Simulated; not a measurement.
The astatine ion At4+, configuration [Hg] 6d1 (not the ground configuration). All-electron calculation, scalar-relativistic Kohn-Sham, PBE, spin-unpolarised, spherical densities, finite nucleus; Fermi nuclear charge, rms radius 5.5391 fm. Program: a radial shooting solver on a logarithmic mesh with Libxc functionals.

X-ray form factor f0, the Fourier transform of the density (f0(0) = 81):

sin(theta)/lambda (1/angstrom),f0 (electrons)
0.05,80.206
0.1,78.041
0.15,74.982
0.2,71.465
0.25,67.772
0.3,64.072
0.4,57.075
0.5,50.984
0.6,45.871
0.8,37.925
1,31.841
1.25,25.779
1.5,21.195
2,15.838

The run behind this took 0.16 s of wall time on one thread (processor not recorded).
